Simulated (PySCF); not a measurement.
## Shieldings and the share of exact exchange

Molecule: SMILES CC#C[SiH2]Br, C$_{3}$H$_{5}$BrSi.

Molfile (atoms numbered from 1):
```
C3H5BrSi
     RDKit          3D

 10  9  0  0  0  0  0  0  0  0999 V2000
   -1.5807    0.1790    0.1199 C   0  0  0  0  0  0  0  0  0  0  0  0
   -0.1322    0.2086    0.1589 C   0  0  0  0  0  0  0  0  0  0  0  0
    1.0864    0.2338    0.1933 C   0  0  0  0  0  0  0  0  0  0  0  0
    2.9001    0.2679    0.2581 Si  0  0  0  0  0  4  0  0  0  0  0  0
    3.6344    2.3702    0.1384 Br  0  0  0  0  0  0  0  0  0  0  0  0
   -1.9403   -0.6610   -0.4945 H   0  0  0  0  0  0  0  0  0  0  0  0
   -1.9788    1.1106   -0.3114 H   0  0  0  0  0  0  0  0  0  0  0  0
   -1.9991    0.0658    1.1320 H   0  0  0  0  0  0  0  0  0  0  0  0
    3.4787   -0.4829   -0.8887 H   0  0  0  0  0  0  0  0  0  0  0  0
    3.3861   -0.2976    1.5453 H   0  0  0  0  0  0  0  0  0  0  0  0
  1  2  1  0
  2  3  3  0
  3  4  1  0
  4  5  1  0
  1  6  1  0
  1  7  1  0
  1  8  1  0
  4  9  1  0
  4 10  1  0
M  END
```

GIAO shieldings (ppm, equivalent atoms averaged) in PySCF 2.14 on the PBE0-D3(BJ)/def2-SVP geometry, basis pcSseg-2, gas phase, non-relativistic:

| functional | exact exchange (%) | σ(C3) | σ(C1) | σ(Si4) | σ(Br5) |
| --- | --- | --- | --- | --- | --- |
| BLYP | 0 | 93.6 | 169.4 | 363.1 | 2599.2 |
| BP86 | 0 | 97.2 | 173.0 | 372.4 | 2625.7 |
| PBE | 0 | 96.8 | 173.5 | 374.0 | 2628.2 |
| B3LYP | 20 | 96.8 | 173.8 | 375.3 | 2645.4 |
| PBE0 | 25 | 100.8 | 178.3 | 389.1 | 2682.6 |
| mPW1PW91 | 25 | 100.4 | 177.5 | 387.6 | 2679.9 |
| HF | 100 | 110.3 | 186.9 | 431.5 | 2779.9 |

(1) Fit each shielding as a line in the percentage of exact exchange.

(2) What does the line predict for BHandHLYP (50 %), and what does the run give?

## Answers

(1) σ(C3) = 95.9 + 0.15 x (rms 1.4 ppm); σ(C1) = 172.4 + 0.15 x (rms 1.7 ppm); σ(Si4) = 369.6 + 0.62 x (rms 4.4 ppm); σ(Br5) = 2623.4 + 1.63 x (rms 13.9 ppm). The functionals also differ in their semilocal parts, which the line can't hold; Hartree–Fock has no correlation at all.

(2) σ(C3): 103.4 predicted, 101.5 computed; σ(C1): 179.9 predicted, 179.3 computed; σ(Si4): 400.6 predicted, 394.6 computed; σ(Br5): 2704.9 predicted, 2700.6 computed ppm.

Cost: 8 timed runs behind this (inputs of 10 atoms) took 24 to 42 s of wall time each (median 39 s), on one thread of Arm Neoverse V1 or Arm Neoverse V2. For example: HF/pcSseg-2 NMR shielding, 24 s; B3LYP/pcSseg-2 NMR shielding, 32 s; mPW1PW91/pcSseg-2 NMR shielding, 37 s; BHandHLYP/pcSseg-2 NMR shielding, 41 s; PBE/pcSseg-2 NMR shielding, 42 s; BP86/pcSseg-2 NMR shielding, 42 s. The times give a sense of scale, and aren't a controlled comparison. The hosts were shared with other jobs.
